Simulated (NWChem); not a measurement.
Molecule: C2H3FN2Si; SMILES N#C/C=N/[SiH2]F

```xyz
9

N     -0.0582    -3.5172     0.0000
C     -0.1727    -2.3607     0.0000
C     -0.3671    -0.9218     0.0000
N      0.6224    -0.1258     0.0000
Si     0.5291     1.6155     0.0000
F     -1.0092     2.1129     0.0000
H     -1.4218    -0.6134     0.0000
H      1.1941     2.0878    -1.2326
H      1.1941     2.0878     1.2326
```
Atoms are numbered in this order, from 1.

Results from NWChem. Coordinates come from a B3LYP/6-31G* (spherical d) optimisation. Hybrids' shares of exact exchange are those that their runs print; pure functionals count as 0. The functionals differ in more than this share.

| row | share of exact exchange | orbital gap (eV) |
|---|---|---|
| PBE/def2-TZVP | 0.00 | 3.31 |
| BLYP/def2-TZVP | 0.00 | 3.36 |
| TPSSh/def2-TZVP | 0.10 | withheld |
| B3LYP/def2-TZVP | 0.20 | 5.37 |
| Hartree-Fock/def2-TZVP | 1.00 | 13.44 |

Task: Fit a straight line of the last column on the one before it, predict the withheld value, and compare with the run.

Result: 
1. Means of the 4 shown rows: x = 0.300, y = 6.370. Slope Σ(x − x̄)(y − ȳ)/Σ(x − x̄)² = 6.870/0.6800 = 10.10; intercept 3.340.
2. The shown rows scatter about the line by 0.019 (root mean square); the largest residual is -0.03, at PBE/def2-TZVP.
3. At x = 0.10 (TPSSh/def2-TZVP; inside the shown range) the line gives 4.35.
4. The run gives 4.55, +0.20 from the line.
